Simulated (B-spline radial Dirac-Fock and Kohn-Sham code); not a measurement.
Method: ΔSCF Dirac-Fock with Breit, self-energy and vacuum polarisation, finite nucleus, configuration average. Computed with an atomic code on a B-spline grid. Free neutral atoms.

Q: Order these X-ray lines by photon energy, lowest first.
A. Mo Kβ2''
B. Au Lα1
C. Re Lβ3
D. Fm Lβ5
E. Cf Lα1
F. Pa Lβ2

A: B (9712.3 eV), C (10162.9 eV), E (15656.4 eV), F (16018.8 eV), A (19960.5 eV), D (20726.5 eV).
